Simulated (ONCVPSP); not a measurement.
Debugging a pseudopotential input (U (Z = 92), ONCVPSP 4.0.1)

Command:

```bash
oncvpspr.x < U.dat > U.out
```

Input:

```
# ATOM AND REFERENCE CONFIGURATION
# atsym  z   nc   nv     iexc    psfile
  U 92.00   13    6  -116133      upf
#
#   n    l    f
    1    0    2.00
    2    0    2.00
    2    1    6.00
    3    0    2.00
    3    1    6.00
    3    2   10.00
    4    0    2.00
    4    1    6.00
    4    2   10.00
    4    3   14.00
    5    0    2.00
    5    1    6.00
    5    2   10.00
    5    3    3.00
    6    0    2.00
    6    1    6.00
    6    2    1.00
    7    0    1.75
    7    1    0.25
#
# PSEUDOPOTENTIAL AND OPTIMIZATION
# lmax
    3
#
#   l,   rc,      ep,       ncon, nbas, qcut
    0    2.70    0.00    3    6    3.60
    1    2.55    0.00    3    7    6.50
    2    3.00    0.00    4    7    2.80
    3    1.80    0.00    2    9   10.60
#
# LOCAL POTENTIAL
# lloc, lpopt,  rc(5),   dvloc0
    4    5    1.65    1.00
#
# VANDERBILT-KLEINMAN-BYLANDER PROJECTORs
# l, nproj, debl
    0    2    1.60
    1    2    2.40
    2    2    2.30
    3    2    0.90
#
# MODEL CORE CHARGE
# icmod, fcfact, rcfact
    0    0.00    0.00
#
# LOG DERIVATIVE ANALYSIS
# epsh1, epsh2, depsh
   -3.00    5.00    0.02
#
# OUTPUT GRID
# rlmax, drl
    6.00    0.01
#
# TEST CONFIGURATIONS
# ncnf
    4
# nvcnf
#   n    l    f
    6
    5    3    3.00
    6    0    2.00
    6    1    6.00
    6    2    1.00
    7    0    2.00
    7    1    0.00
#
    6
    5    3    3.00
    6    0    2.00
    6    1    6.00
    6    2    1.00
    7    0    1.00
    7    1    0.00
#
    6
    5    3    3.00
    6    0    2.00
    6    1    6.00
    6    2    1.00
    7    0    0.00
    7    1    0.00
#
    6
    5    3    3.00
    6    0    2.00
    6    1    6.00
    6    2    1.50
    7    0    1.50
    7    1    0.00
#
```

This is an input that runs to its end, with one change: ncon of l = 3 set to 2. The unchanged file is no sound one. Note: no bound ghost flagged; GHOST(+) flagged for s at 18.0 eV, p3/2 at 110.1 eV.

Problem. How does the run end?

Solution. The program refuses the input: "test_data: must have 3 <= ncon <= 5, l= 3".

```
ONCVPSP  (Optimized Norm-Conservinng Vanderbilt PSeudopotential)
relativistic version 4.0.1

test_data: must have 3 <= ncon <= 5, l=   3
test_data: must have ncon+3 <= nbas <= ncon+5, l=   3
 for nproj=2
ERROR: test_data found   2 ERROR; stopping
```
